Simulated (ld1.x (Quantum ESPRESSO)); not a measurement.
# Bk (Z = 97): ultrasoft pseudisation with BP86, fully relativistic reference atom.

berkelium, ultrasoft, made with ld1.x (Quantum ESPRESSO) 7.5 (BP86, fully relativistic). Core [Xe] 4f14 5d10 5f8, reference 6s2 6p6 6d1 7s1 7p1. Waves: 6s (bound): rcut 1.80, rcutus 2.20 bohr; 7s (bound): rcut 1.80, rcutus 2.20 bohr; 6p (bound): rcut 2.25, rcutus 2.50 bohr; 7p (bound): rcut 2.25, rcutus 2.50 bohr; 6d (bound): rcut 3.00, rcutus 3.35 bohr; 6d channel at 1.25 Ry: rcut 3.00, rcutus 3.35 bohr. Local part: all-electron potential smoothed inside 2.75 bohr (lloc = -1). Core correction: none. Augmentation charge: PSQ, inside the norm-conserving radii.

Open shells are filled in proportion to 2j + 1 (rel_dist='average').

All-electron outer shells of the reference configuration (BP86, scalar-relativistic, ld1.x):

```json
{"shell": "5d", "level (eV)": "-128.09", "outermost node (bohr)": "0.39", "outermost maximum (bohr)": "0.71"}
{"shell": "6s", "level (eV)": "-59.83", "outermost node (bohr)": "0.70", "outermost maximum (bohr)": "1.21"}
{"shell": "6p", "level (eV)": "-28.25", "outermost node (bohr)": "0.80", "outermost maximum (bohr)": "1.46"}
{"shell": "5f", "level (eV)": "-9.28", "outermost node (bohr)": "0.39", "outermost maximum (bohr)": "0.89"}
{"shell": "7s", "level (eV)": "-5.76", "outermost node (bohr)": "1.57", "outermost maximum (bohr)": "3.12"}
{"shell": "6d", "level (eV)": "-3.27", "outermost node (bohr)": "0.96", "outermost maximum (bohr)": "2.17"}
{"shell": "7p", "level (eV)": "-1.93", "outermost node (bohr)": "2.01", "outermost maximum (bohr)": "4.60"}
```

Problem. Is a potential produced?

Solution. No. ld1.x (Quantum ESPRESSO) 7.5 stopped with "chargeps: negative rho": the spherical valence density built from the smooth waves and the augmentation charge turned negative at some radius.

Timing: the calculation behind this lasted 0.25 s of wall time on one thread (processor not recorded).
